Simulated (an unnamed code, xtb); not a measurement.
**C2H9O2PSi: 3 structures ranked**

3 gas-phase structures of C2H9O2PSi, from a drawn sample of its isomers (lower ones may exist). Each was relaxed with GFN2-xTB; where two conformers were screened, the lower at r2SCAN-D4/def2-SVP is listed:

A. `CO[SiH](P)OC`, a singlet
B. `CCO[Si@H](O)P`, a singlet
C. `CC[Si](O)(O)P`, a singlet

**Question.** Make a reasoned guess at their ranking by r2SCAN-D4/def2-SVP single-point energy.

**Answer.** Calculated order at r2SCAN-D4/def2-SVP: C (0.0), B (78.7), A (137.2) kJ/mol.

Energies above the lowest of each column, in kJ/mol; the last columns are at PBE-D3(BJ)/def2-SVP geometries and were run for some of them only (a dash: not run or not comparable):

```
structure  GFN2-xTB  HF/STO-3G  r2SCAN-D4/def2-SVP  PBE-D3(BJ)/def2-SVP  CCSD(T)/def2-SVP + ΔMP2/def2-TZVPP
        C      36.5        0.0                 0.0                  0.0                                 0.0
        B       0.0       40.4                78.7                 64.3                                79.7
        A      34.9       48.0               137.2                    –                                   –
```

CCSD(T)/def2-SVP + ΔMP2/def2-TZVPP puts C lowest of those it was run on; GFN2-xTB picks B. Some further structures that were screened fall inside this span and aren't listed. Flexible structures stand in one conformer each, not always the lowest. Frequencies (GFN2-xTB) were run for B, C alone. The ΔMP2 step shifts differences by up to 17.0 kJ/mol, which makes them less sure. ΔMP2 is the change of the MP2 energy from the smaller to the larger basis.

Programs: unnamed code, xtb 6.7.1.

Wall time of the runs with 15 atoms in the input: unnamed code (12 runs), 0.44 s to 2.3 min each. They ran on 2 threads of Arm Neoverse N1. Each time covers all that its run computed. The hosts were shared, and the unnamed code was a development build.
